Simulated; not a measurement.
Program: an electronic-structure code. Geometries: PBE0-D4/def2-TZVP. ΔE: electronic, gas phase. CBS: MP2 limit from def2 TZ/QZ plus the TZ coupled-cluster correction, frozen cores. Functionals use def2-TZVPP. B3LYP here is the variant with VWN-RPA as its local correlation; programs differ in this. Each species was taken in one conformer, which may not be the lowest.

`O[B-]1(Cl)OC=CC=[O+]1` + `N=C(N)O` → `N/C(O)=N\C=O` + `C=COB(O)Cl`  (substitution at a C–C bond)

Task: Is it downhill or uphill in electronic energy at CCSD(T)/CBS, and by how much? (Estimate.)

Result: the program gave: Downhill: ΔE = -7.9 kJ/mol.

Task: What do these levels give: PBE-D4, r2SCAN-D4, PBE0-D4, PBE0, B3LYP, MP2/def2-TZVPP, SCS-MP2/def2-TZVPP, HF/def2-QZVPP, MP2/def2-QZVPP, HF/CBS(def2), MP2/CBS(def2), CCSD/CBS(def2)? (An estimate is asked.)

Result: The calculation gave: PBE-D4 -5.6, r2SCAN-D4 -1.0, PBE0-D4 -4.2, PBE0 -9.1, B3LYP -22.3, MP2/def2-TZVPP -4.5, SCS-MP2/def2-TZVPP -11.9, HF/def2-QZVPP -33.1, MP2/def2-QZVPP -3.9, HF/CBS(def2) -33.1, MP2/CBS(def2) -3.2, CCSD/CBS(def2) -12.5 kJ/mol.

Largest T1 diagnostic among the species: 0.017.

The D4 term adds +9.3 kJ/mol with B3LYP and +4.9 kJ/mol with PBE0; it sums over pairs of atoms, weighted by their polarisabilities, and B3LYP, whose exchange is more repulsive, gets the larger term. In def2-TZVPP, CCSD(T) changes the Hartree–Fock value by +23.5 kJ/mol (the triples alone add +4.6 kJ/mol) and MP2 changes it by +28.1 kJ/mol.

Wall times of runs on species here (8 to 12 atoms): PBE-D4/def2-TZVPP single point (4 runs), 2 to 2.4 s each; r2SCAN-D4/def2-TZVPP single point (4 runs), 3.5 to 4.2 s each; PBE0-D4/def2-TZVP relaxation (4 runs), 18 to 75 s each; CCSD(T)/def2-TZVPP single point (4 runs), 50 s to 5.4 min each. They ran on 2 to 8 threads of AMD EPYC 7B13 or Arm Neoverse V2 (where recorded). Some hosts were shared with other jobs. The program was a development build.
